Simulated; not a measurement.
Program: an electronic-structure code. Geometries: PBE0-D4/def2-TZVP. ΔE: electronic, gas phase. CCSD(T)/CBS adds triple-zeta CCSD(T) − MP2 to the extrapolated MP2 energy (def2 sets, frozen cores). This one scheme is used for every species. Functionals use def2-TZVPP. For Ge outer-core shells are correlated without core-valence functions, which leaves a few kJ/mol of doubt a bond. Scalar relativity is left out up to krypton. Each species was taken in one conformer, which may not be the lowest.

`NC#[C][GeH3]` → `C#CN` + `[GeH2]`  (germylene formation by 1,1-elimination)

```
       species  revPBE energy (Eh)
`NC#[C][GeH3]`         -2210.75540
        `C#CN`          -132.70604
      `[GeH2]`         -2077.98626
```

**Question.** Work out ΔE.

**Answer.** ΔE = (-132.70604) + (-2077.98626) − (-2210.75540) = 0.06310 Eh = +1.72 eV. CCSD(T)/CBS gives +1.99 eV.

**Question.** What do rigid-rotor, harmonic-oscillator terms from PBE0-D4/def2-TZVP frequencies (298.15 K, 1 bar) make of the CCSD(T)/CBS value? (Best estimate.)

**Answer.** The program gave: ΔZPE = -0.11 eV, ΔH = +1.92 eV, ΔS = 130 J/(mol·K), ΔG = +1.51 eV. Modes under 50 cm⁻¹ make the entropy rough.

Largest T1 diagnostic among the species: 0.012.

From PBE to PBE0 (25 % exact exchange), in def2-TZVPP and without D4, ΔE moves by +0.11 eV. The D4 term adds +0.10 eV with B3LYP and +0.05 eV with PBE0; it sums over pairs of atoms, weighted by their polarisabilities, and B3LYP, whose exchange is more repulsive, gets the larger term. Leaving LDA and LC-ωPBE aside and taking each functional with its dispersion term where it has one, the values, not all of them listed here, spread over 0.54 eV, from BLYP-D4 to PBE-QIDH. LDA lies +0.42 eV from PBE without D4.

B3LYP here is the variant with VWN-RPA as its local correlation; programs differ in this.

Wall times of runs on species here (3 to 9 atoms): BLYP-D4/def2-TZVPP single point (3 runs), 0.45 to 2.7 s each; PBE0-D4/def2-TZVPP single point (3 runs), 0.55 to 3.4 s each; LC-wPBE/def2-TZVPP single point, 3.3 s; CCSD(T)/def2-TZVPP single point (3 runs), 1.2 s to 2.3 min each; PBE0-D4/def2-TZVP relaxation (3 runs), 2.7 to 29 s each; PBE0-D4/def2-TZVP vibrational analysis (3 runs), 3 s to 2.7 min each. They ran on 2 threads of Arm Neoverse V1 (where recorded). Some hosts were shared, and the program was a development build.
